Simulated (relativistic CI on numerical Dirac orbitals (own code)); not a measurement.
# Electric-dipole transitions in Md XCI

Computed by Dirac-Coulomb-Breit CI, KLI orbitals optimised for each configuration, QED by a radiative potential, unscaled Slater integrals (own radial code, finite nucleus).

CI space (outside the closed core [Ne]): 3s, 3p, 3d, 4s, 4p, 4d, 4f, 5s, 5p, 5d, 5f, 5g, 6s, 6p, 6d. Levels of other configurations are missing.

| λ vac (Å) | Lower | Upper | A (s⁻¹) | gf | Branching (%) |
| --- | --- | --- | --- | --- | --- |
| 1.1830 | 3p 2P°_1/2 [2] | 5d 2D_3/2 [16] | 1.95e+14 | 1.64e-01 | 62.2 |
| 1.2121 | 3p 2P°_3/2 [3] | 6d 2D_5/2 [26] | 1.42e+14 | 1.88e-01 | 60.4 |
| 1.4067 | 3p 2P°_3/2 [3] | 5d 2D_5/2 [17] | 2.47e+14 | 4.40e-01 | 71.1 |
| 1.4476 | 3d 2D_3/2 [4] | 5f 2F°_5/2 [18] | 3.39e+14 | 6.39e-01 | 62.6 |
| 1.5032 | 3d 2D_5/2 [5] | 5f 2F°_7/2 [19] | 3.31e+14 | 8.96e-01 | 65.0 |
| 1.5887 | 3p 2P°_1/2 [2] | 4d 2D_3/2 [9] | 3.06e+14 | 4.64e-01 | 75.2 |
| 1.7088 | 3s 2S_1/2 [1] | 4p 2P°_1/2 [7] | 3.11e+14 | 2.73e-01 | 75.2 |
| 1.9960 | 3p 2P°_3/2 [3] | 4d 2D_5/2 [10] | 4.71e+14 | 1.69e+00 | 98.9 |
| 2.0460 | 3p 2P°_3/2 [3] | 4d 2D_3/2 [9] | 8.72e+13 | 2.19e-01 | 21.4 |
| 2.0710 | 3d 2D_3/2 [4] | 4f 2F°_5/2 [11] | 9.54e+14 | 3.68e+00 | 93.0 |
| 2.1742 | 3d 2D_5/2 [5] | 4f 2F°_7/2 [12] | 9.63e+14 | 5.46e+00 | 99.5 |
| 2.2001 | 3d 2D_5/2 [5] | 4f 2F°_5/2 [11] | 6.30e+13 | 2.75e-01 | 6.2 |
| 2.4147 | 3p 2P°_3/2 [3] | 4s 2S_1/2 [6] | 2.77e+14 | 4.84e-01 | 78.8 |
| 2.4951 | 3d 2D_3/2 [4] | 4p 2P°_1/2 [7] | 1.01e+14 | 1.88e-01 | 24.4 |
| 2.9020 | 4p 2P°_3/2 [8] | 6d 2D_5/2 [26] | 5.87e+13 | 4.45e-01 | 25.0 |
| 3.5499 | 4p 2P°_1/2 [7] | 5d 2D_3/2 [16] | 4.51e+13 | 3.41e-01 | 14.4 |
| 3.8818 | 4s 2S_1/2 [6] | 5p 2P°_1/2 [14] | 6.69e+13 | 3.02e-01 | 20.8 |
| 4.3383 | 4p 2P°_3/2 [8] | 5d 2D_5/2 [17] | 9.24e+13 | 1.56e+00 | 26.6 |
| 4.4614 | 4d 2D_3/2 [9] | 5f 2F°_5/2 [18] | 1.67e+14 | 2.99e+00 | 30.9 |
| 4.6579 | 4d 2D_5/2 [10] | 5f 2F°_7/2 [19] | 1.77e+14 | 4.60e+00 | 34.7 |
| 4.7401 | 4f 2F°_5/2 [11] | 5g 2G_7/2 [20] | 2.89e+14 | 7.78e+00 | 94.3 |
| 4.8265 | 4f 2F°_7/2 [12] | 5g 2G_9/2 [21] | 2.92e+14 | 1.02e+01 | 97.7 |
| 5.0121 | 4d 2D_5/2 [10] | 5p 2P°_3/2 [15] | 2.13e+13 | 3.22e-01 | 17.3 |
| 5.3473 | 4p 2P°_3/2 [8] | 5s 2S_1/2 [13] | 8.90e+13 | 7.63e-01 | 33.0 |
| 5.4649 | 4d 2D_3/2 [9] | 5p 2P°_1/2 [14] | 4.73e+13 | 4.23e-01 | 14.7 |
| 6.1418 | 3p 2P°_1/2 [2] | 3d 2D_3/2 [4] | 3.11e+13 | 7.04e-01 | 99.9 |
| 6.1607 | 3s 2S_1/2 [1] | 3p 2P°_3/2 [3] | 4.24e+13 | 9.65e-01 | 99.9 |
| 8.0341 | 5p 2P°_3/2 [15] | 6d 2D_5/2 [26] | 2.65e+13 | 1.54e+00 | 11.2 |
| 9.2474 | 5d 2D_5/2 [17] | 6p 2P°_3/2 [24] | 1.04e+13 | 5.35e-01 | 11.0 |
| 10.030 | 5p 2P°_3/2 [15] | 6s 2S_1/2 [22] | 3.47e+13 | 1.05e+00 | 18.5 |
| 10.196 | 5d 2D_3/2 [16] | 6p 2P°_1/2 [23] | 2.18e+13 | 6.80e-01 | 9.7 |
| 15.091 | 4s 2S_1/2 [6] | 4p 2P°_3/2 [8] | 1.00e+13 | 1.37e+00 | 7.1 |
| 15.184 | 4p 2P°_1/2 [7] | 4d 2D_3/2 [9] | 8.81e+12 | 1.22e+00 | 2.2 |
| 19.819 | 3p 2P°_3/2 [3] | 3d 2D_5/2 [5] | 1.20e+12 | 4.23e-01 | 98.3 |
| 30.201 | 5s 2S_1/2 [13] | 5p 2P°_3/2 [15] | 3.21e+12 | 1.76e+00 | 2.6 |
| 30.440 | 5p 2P°_1/2 [14] | 5d 2D_3/2 [16] | 3.00e+12 | 1.67e+00 | 1.0 |
| 48.536 | 4p 2P°_3/2 [8] | 4d 2D_5/2 [10] | 3.49e+11 | 7.40e-01 | 0.1 |
| 53.145 | 6s 2S_1/2 [22] | 6p 2P°_3/2 [24] | 1.26e+12 | 2.13e+00 | 1.3 |
| 53.571 | 6p 2P°_1/2 [23] | 6d 2D_3/2 [25] | 1.21e+12 | 2.08e+00 | 0.6 |
| 61.615 | 4d 2D_3/2 [9] | 4f 2F°_5/2 [11] | 1.03e+11 | 3.52e-01 | 0.0 |
| 96.311 | 5p 2P°_3/2 [15] | 5d 2D_5/2 [17] | 1.23e+11 | 1.03e+00 | 0.0 |
| 106.35 | 4d 2D_5/2 [10] | 4f 2F°_7/2 [12] | 2.17e+10 | 2.94e-01 | 0.0 |
| 120.43 | 5d 2D_3/2 [16] | 5f 2F°_5/2 [18] | 4.93e+10 | 6.43e-01 | 0.0 |
| 168.14 | 6p 2P°_3/2 [24] | 6d 2D_5/2 [26] | 5.09e+10 | 1.30e+00 | 0.0 |
| 208.85 | 5d 2D_5/2 [17] | 5f 2F°_7/2 [19] | 1.02e+10 | 5.34e-01 | 0.0 |

Terms are leading LS components. Brackets give the number of a level in order of energy, since labels repeat. The list gives strong lines, with weight on those to low levels, without lines whose two gauges differ by over a factor of 2.5. Levels whose partners in the same complex of configurations lie outside the list can be far off, and so can their lines. Rates are taken at the computed energies, electric ones in the length gauge.

At this charge energies of transitions that change n are usually good to better than 1 %, and those within a shell (Δn = 0) to a few per cent.

Run time: the run behind this needed 0.54 s of wall time on one thread (processor not recorded).
